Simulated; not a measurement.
Molecular dynamics of C₃H₁₁BSi

Input:

```yaml
crystal:
  periodic: [false, false, false]
  atoms:
    - { symbol: B, position_ang: [0.464593, 1.364055, 1.643213] }
    - { symbol: C, position_ang: [0.45559, 1.675974, 0.139511] }
    - { symbol: Si, position_ang: [1.052033, 0.055486, -0.693429] }
    - { symbol: C, position_ang: [-0.043578, -1.419663, -0.251522] }
    - { symbol: C, position_ang: [-1.554871, -1.178935, -0.530672] }
    - { symbol: H, position_ang: [1.45148, 1.494366, 2.280725] }
    - { symbol: H, position_ang: [-0.487928, 0.903124, 2.170154] }
    - { symbol: H, position_ang: [-0.539679, 1.896901, -0.285239] }
    - { symbol: H, position_ang: [1.175272, 2.452359, -0.177446] }
    - { symbol: H, position_ang: [1.013793, 0.281667, -2.133693] }
    - { symbol: H, position_ang: [2.429179, -0.21464, -0.303385] }
    - { symbol: H, position_ang: [0.296003, -2.300482, -0.830331] }
    - { symbol: H, position_ang: [0.088443, -1.675234, 0.817206] }
    - { symbol: H, position_ang: [-1.941584, -0.338863, 0.077803] }
    - { symbol: H, position_ang: [-2.149332, -2.078915, -0.281282] }
    - { symbol: H, position_ang: [-1.732513, -0.9399, -1.597013] }
basis:
  gaussian: { orbitals: STO-3G }
hamiltonian:
  xc: pbe
  dispersion: d4
md:
  timestep: 0.5
  n_steps: 100
  ensemble: nvt_langevin
  temperature: 700.0
  initial_velocities: maxwell_boltzmann
  seed: 82701
  friction: 0.001
scf:
  lower_state_search: "off"
```

Command:

```bash
$ dft run input.yaml --threads 1 --pin off --max-ram 2048MiB --backend cpu --events-out ev --progress --plain --runs-dir out
```

It starts from a relaxed structure.

Output, in part (step lines, the closing report, with atoms numbered from 0):

```
md step     0: t =     0.00 fs  T =   656.2 K  F+E_penalty+E_count = -11696.42160225 eV  E_kin = 1.357230 eV  (13 SCF iters)
[... lines left out ...]
Total energy: -11695.94324386 eV, -429.8179864168 hartree
Atom 0 at     0.476458     1.415203     1.575227 Å, force    -1.359380     1.079264    -2.302992 eV/Å
Atom 1 at     0.433406     1.723503     0.019295 Å, force     0.602660     0.284615     1.978763 eV/Å
Atom 2 at     0.965891     0.113069    -0.754002 Å, force    -1.367304    -1.635421    -0.679923 eV/Å
Atom 3 at    -0.061388    -1.455400    -0.205483 Å, force    -0.172800     1.928466    -1.610257 eV/Å
Atom 4 at    -1.598973    -1.215968    -0.328030 Å, force     0.749486    -0.656817    -0.487966 eV/Å
Atom 5 at     1.426723     1.505923     2.188649 Å, force     1.311303    -0.136376     0.822896 eV/Å
Atom 6 at    -0.558719     1.152409     2.061490 Å, force    -0.015007    -0.351766     0.331934 eV/Å
Atom 7 at    -0.557565     2.034833    -0.295314 Å, force    -0.675307    -0.148304    -0.431339 eV/Å
Atom 8 at     1.160810     2.444463    -0.392430 Å, force     0.174127     0.143084     0.389005 eV/Å
Atom 9 at     0.945617     0.378307    -2.196588 Å, force    -0.208595    -0.351786     0.132856 eV/Å
Atom 10 at     2.294210    -0.236476    -0.445852 Å, force     1.342661     0.058708     0.421426 eV/Å
Atom 11 at     0.234624    -2.270672    -0.901156 Å, force     0.017973    -0.164266     0.629244 eV/Å
Atom 12 at     0.094930    -1.692978     0.853213 Å, force     0.673234    -0.331351     0.149677 eV/Å
Atom 13 at    -1.895344    -0.347336     0.255604 Å, force    -0.350395     0.715746     0.029712 eV/Å
Atom 14 at    -2.049133    -2.077834     0.131659 Å, force    -0.932888    -0.944635     0.589584 eV/Å
Atom 15 at    -1.981079    -1.202467    -1.366499 Å, force     0.210232     0.510840     0.037379 eV/Å
Dipole moment:    -0.005282    -0.060873    -0.184689 e Å
```

The steps, from the saved trajectory:

```json
{"time (fs)": "0.0", "T (K)": "656", "potential energy less start (eV)": "0.000"}
{"time (fs)": "1.5", "T (K)": "522", "potential energy less start (eV)": "0.282"}
{"time (fs)": "3.0", "T (K)": "345", "potential energy less start (eV)": "0.667"}
{"time (fs)": "4.5", "T (K)": "306", "potential energy less start (eV)": "0.747"}
{"time (fs)": "6.0", "T (K)": "253", "potential energy less start (eV)": "0.847"}
{"time (fs)": "7.5", "T (K)": "199", "potential energy less start (eV)": "0.965"}
{"time (fs)": "9.0", "T (K)": "279", "potential energy less start (eV)": "0.808"}
{"time (fs)": "10.5", "T (K)": "434", "potential energy less start (eV)": "0.525"}
{"time (fs)": "12.0", "T (K)": "431", "potential energy less start (eV)": "0.516"}
{"time (fs)": "13.5", "T (K)": "326", "potential energy less start (eV)": "0.702"}
{"time (fs)": "15.0", "T (K)": "295", "potential energy less start (eV)": "0.749"}
{"time (fs)": "16.5", "T (K)": "315", "potential energy less start (eV)": "0.718"}
{"time (fs)": "18.0", "T (K)": "324", "potential energy less start (eV)": "0.701"}
{"time (fs)": "19.5", "T (K)": "349", "potential energy less start (eV)": "0.651"}
{"time (fs)": "21.0", "T (K)": "348", "potential energy less start (eV)": "0.686"}
{"time (fs)": "22.5", "T (K)": "297", "potential energy less start (eV)": "0.799"}
{"time (fs)": "24.0", "T (K)": "256", "potential energy less start (eV)": "0.885"}
{"time (fs)": "25.5", "T (K)": "266", "potential energy less start (eV)": "0.881"}
{"time (fs)": "27.0", "T (K)": "336", "potential energy less start (eV)": "0.724"}
{"time (fs)": "28.5", "T (K)": "415", "potential energy less start (eV)": "0.537"}
{"time (fs)": "30.0", "T (K)": "475", "potential energy less start (eV)": "0.442"}
{"time (fs)": "31.5", "T (K)": "445", "potential energy less start (eV)": "0.488"}
{"time (fs)": "33.0", "T (K)": "351", "potential energy less start (eV)": "0.652"}
{"time (fs)": "34.5", "T (K)": "251", "potential energy less start (eV)": "0.874"}
{"time (fs)": "36.0", "T (K)": "186", "potential energy less start (eV)": "1.025"}
{"time (fs)": "37.5", "T (K)": "220", "potential energy less start (eV)": "0.949"}
{"time (fs)": "39.0", "T (K)": "316", "potential energy less start (eV)": "0.727"}
{"time (fs)": "40.5", "T (K)": "368", "potential energy less start (eV)": "0.588"}
{"time (fs)": "42.0", "T (K)": "369", "potential energy less start (eV)": "0.599"}
{"time (fs)": "43.5", "T (K)": "347", "potential energy less start (eV)": "0.629"}
{"time (fs)": "45.0", "T (K)": "366", "potential energy less start (eV)": "0.584"}
{"time (fs)": "46.5", "T (K)": "382", "potential energy less start (eV)": "0.540"}
{"time (fs)": "48.0", "T (K)": "372", "potential energy less start (eV)": "0.554"}
{"time (fs)": "49.5", "T (K)": "384", "potential energy less start (eV)": "0.509"}
```

All steps were run. The mean temperature of the second half is 51 % below the set value. A run of 0.05 ps of so small a system gives no equilibrium averages. Limits of this set-up: minimal basis.

The same pairs are bonded in the first frame and the last. Pairs count as bonded within 1.25 times the sum of covalent radii (0.12 Å more for H–H).

Last frame:

```xyz
16
Properties=species:S:1:pos:R:3
B 0.476 1.415 1.575
C 0.433 1.724 0.019
Si 0.966 0.113 -0.754
C -0.061 -1.455 -0.205
C -1.599 -1.216 -0.328
H 1.427 1.506 2.189
H -0.559 1.152 2.062
H -0.558 2.035 -0.295
H 1.161 2.445 -0.392
H 0.946 0.378 -2.197
H 2.294 -0.236 -0.446
H 0.235 -2.271 -0.901
H 0.095 -1.693 0.853
H -1.895 -0.347 0.256
H -2.049 -2.078 0.132
H -1.981 -1.202 -1.367
```

Run time: 3.2 min on 1 CPU thread of a shared host.
